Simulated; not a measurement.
Consider the substitution at a C–B bond: `BC(F)BC` + H₂S → `CBC(F)S` + BH₃.

Calculated with an electronic-structure code (gas phase, PBE0-D4/def2-TZVP geometries, no zero-point term in ΔE). CCSD(T)/CBS adds triple-zeta CCSD(T) − MP2 to the extrapolated MP2 energy (def2 sets, frozen cores). This one scheme is used for every species. DFT in def2-TZVPP. B3LYP here is the variant with VWN-RPA as its local correlation; programs differ in this. Each species was taken in one conformer, which may not be the lowest. Close contacts that the SMILES don't draw, and that count in the energies: S···B 2.17 Å in `CBC(F)S`.

```
             level  ΔE (kcal/mol)  difference from CCSD(T)/CBS
            PBE-D4           11.8                         -1.3
         r2SCAN-D4           13.0                         -0.1
           PBE0-D4           12.7                         -0.4
          B3LYP-D4           14.1                          1.0
           ωB97X-V           14.2                          1.1
           ωB97M-V           14.0                          0.9
            B2PLYP           13.9                          0.8
               PBE           12.5                         -0.6
            r2SCAN           13.2                          0.1
              PBE0           13.4                          0.3
             B3LYP           15.3                          2.2
     HF/def2-TZVPP           18.6                          5.5
    MP2/def2-TZVPP           11.1                         -2.0
SCS-MP2/def2-TZVPP           11.9                         -1.2
   CCSD/def2-TZVPP           14.4                          1.3
CCSD(T)/def2-TZVPP           12.8                         -0.3
     HF/def2-QZVPP           18.8                          5.7
    MP2/def2-QZVPP           11.3                         -1.8
SCS-MP2/def2-QZVPP           12.2                         -0.9
      HF/CBS(def2)           18.8                          5.7
     MP2/CBS(def2)           11.4                         -1.7
    CCSD/CBS(def2)           14.7                          1.6
       CCSD(T)/CBS           13.1                            0
```

Largest T1 diagnostic among the species: 0.012.

The D4 term adds −1.3 kcal/mol with B3LYP and −0.6 kcal/mol with PBE0; it sums over pairs of atoms, weighted by their polarisabilities, and B3LYP, whose exchange is more repulsive, gets the larger term. From PBE to PBE0 (25 % exact exchange), in def2-TZVPP and without D4, ΔE moves by +0.9 kcal/mol. In def2-TZVPP, CCSD(T) changes the Hartree–Fock value by −5.8 kcal/mol (the triples alone add −1.6 kcal/mol) and MP2 changes it by −7.6 kcal/mol.

CCSD(T)/CBS has its own doubt, a few kJ/mol and more with outer-core shells, so smaller differences from it don't rank the levels.

Wall times of runs on species here (3 to 12 atoms): B97M-V/def2-TZVPP single point (2 runs), 0.55 to 1.1 s each on 2 threads; PBE0-D4/def2-TZVPP single point (4 runs), 0.25 to 2.9 s each on 2 to 4 threads; r2SCAN-D4/def2-TZVPP single point (4 runs), 0.45 to 5.5 s each on 2 to 4 threads; wB97M-V/def2-TZVPP single point (4 runs), 0.7 to 14 s each on 2 to 4 threads; PBE0-D4/def2-TZVP relaxation (4 runs), 0.6 to 34 s each on 2 to 4 threads; CCSD(T)/def2-TZVPP single point (4 runs), 0.3 s to 2.9 min each on 2 to 4 threads. They ran on Arm Neoverse V1 or Arm Neoverse V2 (where recorded). Some hosts were shared, so the times are rough. The program was a development build.
